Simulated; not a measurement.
A nudged elastic band was laid between two geometries of CH7Al2N (11 atoms, charge 0, multiplicity 1).

Method: RKS BLYP-D4/def2-SVP.

```yaml
movable_images: 7
climbing_image: yes
spring: 5.0 eV/Å²
optimiser: quadratic models (default)
start_path: through a guess of the saddle point
force_threshold: 0.03 eV/Å
iteration_limit: 60
end_points: relaxed
```

Image 0:

```xyz
11
Properties=species:S:1:pos:R:3
C -0.004 1.442 0.090
N 0.034 -0.043 0.007
Al -0.415 -1.026 1.473
Al 0.456 -0.837 -1.577
H 0.993 1.865 0.345
H -0.312 1.906 -0.872
H -0.712 1.798 0.868
H -0.311 -2.608 1.375
H -0.904 -0.239 2.769
H 0.695 0.108 -2.837
H 0.545 -2.422 -1.620
```

Image 8:

```xyz
11
Properties=species:S:1:pos:R:3
C -0.410 1.314 -0.159
N -0.321 -0.161 -0.317
Al 0.147 -1.388 1.199
Al 1.412 -1.024 -0.976
H 0.483 1.680 0.387
H -0.442 1.833 -1.140
H -1.300 1.618 0.434
H -0.877 -2.608 1.308
H 0.695 -0.564 2.452
H 1.826 -0.249 -2.338
H -1.150 -0.506 -0.829
```

(1) What changes between the two ends?

(2) What energy profile does the band end with?

(3) What is the geometry of the highest image?

## Answers

(1) Bonds broken: Al4–H11. Bonds formed: N2–H11.

(2) It converged. The highest image is number 5 of 0 to 8, 261.9 kJ/mol above the first end and 174.5 kJ/mol above the last; the last end lies 87.4 kJ/mol above the first. Neighbouring images differ by up to 1.5 eV, so the band resolves the path poorly. A vibrational analysis at the climbing image gives one clearly imaginary mode, 1289i cm⁻¹: a first-order saddle point. The orbitals stay closed-shell, which can raise the energy where a bond breaks towards radicals; this wasn't checked here.

```tsv
image	path coordinate (Å)	energy (kJ/mol)	Al4–H11 (Å)	N2–H11 (Å)
0	0.00	0.0	1.59	2.93
1	0.81	0.1	1.59	2.93
2	1.61	3.7	1.59	2.93
3	2.42	21.3	1.58	2.81
4	3.22	117.0	1.57	2.26
5	4.03	261.9	1.72	1.47
6	4.94	140.0	2.36	1.04
7	5.84	91.3	2.68	1.03
8	6.75	87.4	2.62	1.03
```

(3) 
```xyz
11
Properties=species:S:1:pos:R:3:forces:R:3
C -0.200 1.298 -0.096 0.01 0.00 0.01
N -0.033 -0.180 -0.127 0.01 0.00 -0.02
Al -0.265 -1.184 1.416 0.00 -0.01 0.00
Al 0.921 -1.056 -1.621 0.00 0.00 0.01
H 0.775 1.793 -0.296 0.00 0.00 0.00
H -0.896 1.619 -0.899 0.00 0.00 0.00
H -0.608 1.675 0.866 0.00 0.00 0.00
H -0.519 -2.743 1.311 0.00 0.00 0.00
H -0.245 -0.349 2.769 0.00 0.00 0.00
H 1.850 0.139 -2.222 0.00 0.00 0.00
H -0.715 -1.069 -1.082 -0.01 0.00 0.00
```

Time of the run: 120 s on 2 threads of Intel(R) Xeon(R) 6975P-C (Granite Rapids) (shared host), peak memory 0.16 GiB.
